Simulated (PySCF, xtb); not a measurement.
Si(H)(F)(Br)(OMe) (CH₄BrFOSi), SMILES CO[SiH](F)Br. Other conformers were not sampled.

Harmonic wavenumbers (cm⁻¹) from GFN2-xTB in xtb 6.7.1 at its own minimum, in rising order: 78, 86, 124, 158, 241, 291, 485, 682, 688, 779, 861, 1134, 1140, 1194, 1420, 1477, 1478, 2451, 2977, 2986, 3013.

**Question.** What does PBE-D3(BJ)/def2-SVP (PySCF) give at its own minimum? (Estimate from the structure and the level; the computed values follow.)

**Answer.** 44, 85, 121, 187, 242, 337, 463, 744, 790, 807, 906, 1108, 1131, 1168, 1420, 1423, 1425, 2221, 2934, 3015, 3061. Paired by order, the mean absolute difference is 42 cm⁻¹ and the zero-point energies are 33.9 and 33.8 kcal/mol.
